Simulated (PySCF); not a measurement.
Isomers of C3H9FSSi2.

All values: PBE0/pcSseg-1 (PySCF) at GFN2-xTB geometries, gas phase, one conformer each.

Question: Rank by HOMO–LUMO gap, highest first.
A. `[F:1][C@@:2]1([SiH3:3])[CH2:4][SiH2:5][CH2:6][S:7]1` with F1–C2–C4–Si5 69°, C2–C4–Si5–C6 28°, C4–Si5–C6–S7 1°, Si5–C6–S7–C2 -23°
B. `[F:1][CH2:2]/[CH:3]=[CH:4]\[SiH2:5][S:6][SiH3:7]` with F1–C2–C3–C4 0°, C3–C4–Si5–S6 180°, C4–Si5–S6–Si7 180°
C. `[F:1][C@:2]1([CH2:3][SiH3:4])[SiH2:5][CH2:6][S:7]1` with F1–C2–C3–Si4 -55°

Answer: A (6.80 eV), B (6.38 eV), C (6.01 eV).

Question: Rank by the lowest IAO charge on any atom, highest value first.
A. `[F:1][CH2:2]/[CH:3]=[CH:4]\[SiH2:5][S:6][SiH3:7]` with F1–C2–C3–C4 0°, C3–C4–Si5–S6 180°, C4–Si5–S6–Si7 180°
B. `[CH2:1]=[CH:2][Si@@:3]([CH3:4])([F:5])[S:6][SiH3:7]` with C1–C2–Si3–C4 97°, C2–Si3–S6–Si7 -65°
C. `[F:1][C@:2]1([CH2:3][SiH3:4])[SiH2:5][CH2:6][S:7]1` with F1–C2–C3–Si4 -55°

Answer: A (-0.458 e), C (-0.622 e), B (-0.737 e).

Question: Rank by the highest Hirshfeld charge on any atom, highest value first.
A. `[F:1][CH2:2]/[CH:3]=[CH:4]\[SiH2:5][S:6][SiH3:7]` with F1–C2–C3–C4 0°, C3–C4–Si5–S6 180°, C4–Si5–S6–Si7 180°
B. `[F:1]/[CH:2]=[CH:3]\[SiH2:4][CH2:5][S:6][SiH3:7]` with C2–C3–Si4–C5 167°, C3–Si4–C5–S6 179°, Si4–C5–S6–Si7 179°
C. `[F:1][C@@:2]1([SiH3:3])[CH2:4][SiH2:5][CH2:6][S:7]1` with F1–C2–C4–Si5 69°, C2–C4–Si5–C6 28°, C4–Si5–C6–S7 1°, Si5–C6–S7–C2 -23°
D. `[CH2:1]=[CH:2][Si@@:3]([CH3:4])([F:5])[S:6][SiH3:7]` with C1–C2–Si3–C4 97°, C2–Si3–S6–Si7 -65°

Answer: D (+0.435 e), C (+0.346 e), B (+0.331 e), A (+0.294 e).

All values together:

```json
{"SMILES": "C=C[Si@@](C)(F)S[SiH3]", "μ (D)": "1.77", "HOMO (eV)": "-7.48", "LUMO (eV)": "-0.79", "lowest IAO charge (e)": "-0.737 (C)", "highest IAO charge (e)": "+1.239 (Si)", "lowest Hirshfeld charge (e)": "-0.212 (C)", "highest Hirshfeld charge (e)": "+0.435 (Si)"}
{"SMILES": "FC/C=C\\[SiH2]S[SiH3]", "μ (D)": "2.71", "HOMO (eV)": "-7.03", "LUMO (eV)": "-0.65", "lowest IAO charge (e)": "-0.458 (S)", "highest IAO charge (e)": "+0.703 (Si)", "lowest Hirshfeld charge (e)": "-0.199 (S)", "highest Hirshfeld charge (e)": "+0.294 (Si)"}
{"SMILES": "F[C@]1(C[SiH3])[SiH2]CS1", "μ (D)": "2.47", "HOMO (eV)": "-6.78", "LUMO (eV)": "-0.78", "lowest IAO charge (e)": "-0.622 (C)", "highest IAO charge (e)": "+0.750 (Si)", "lowest Hirshfeld charge (e)": "-0.178 (C)", "highest Hirshfeld charge (e)": "+0.347 (Si)"}
{"SMILES": "F[C@@]1([SiH3])C[SiH2]CS1", "μ (D)": "1.89", "HOMO (eV)": "-6.75", "LUMO (eV)": "0.05", "lowest IAO charge (e)": "-0.632 (C)", "highest IAO charge (e)": "+0.756 (Si)", "lowest Hirshfeld charge (e)": "-0.177 (C)", "highest Hirshfeld charge (e)": "+0.346 (Si)"}
{"SMILES": "F/C=C\\[SiH2]CS[SiH3]", "μ (D)": "3.05", "HOMO (eV)": "-6.87", "LUMO (eV)": "-0.37", "lowest IAO charge (e)": "-0.621 (C)", "highest IAO charge (e)": "+0.783 (Si)", "lowest Hirshfeld charge (e)": "-0.175 (C)", "highest Hirshfeld charge (e)": "+0.331 (Si)"}
```

Conformers: `[CH2:1]=[CH:2][Si@@:3]([CH3:4])([F:5])[S:6][SiH3:7]` with C1–C2–Si3–C4 97°, C2–Si3–S6–Si7 -65°; `[F:1][CH2:2]/[CH:3]=[CH:4]\[SiH2:5][S:6][SiH3:7]` with F1–C2–C3–C4 0°, C3–C4–Si5–S6 180°, C4–Si5–S6–Si7 180°; `[F:1][C@:2]1([CH2:3][SiH3:4])[SiH2:5][CH2:6][S:7]1` with F1–C2–C3–Si4 -55°; `[F:1][C@@:2]1([SiH3:3])[CH2:4][SiH2:5][CH2:6][S:7]1` with F1–C2–C4–Si5 69°, C2–C4–Si5–C6 28°, C4–Si5–C6–S7 1°, Si5–C6–S7–C2 -23°; `[F:1]/[CH:2]=[CH:3]\[SiH2:4][CH2:5][S:6][SiH3:7]` with C2–C3–Si4–C5 167°, C3–Si4–C5–S6 179°, Si4–C5–S6–Si7 179°.

Timing: 5 timed runs behind this (PBE0/pcSseg-1 NMR shielding; inputs of 16 atoms) took 15 to 44 s of wall time each (median 37 s), on one thread of various AMD EPYC, Arm Neoverse and Intel Xeon processors. The hosts were shared, so the times are rough.
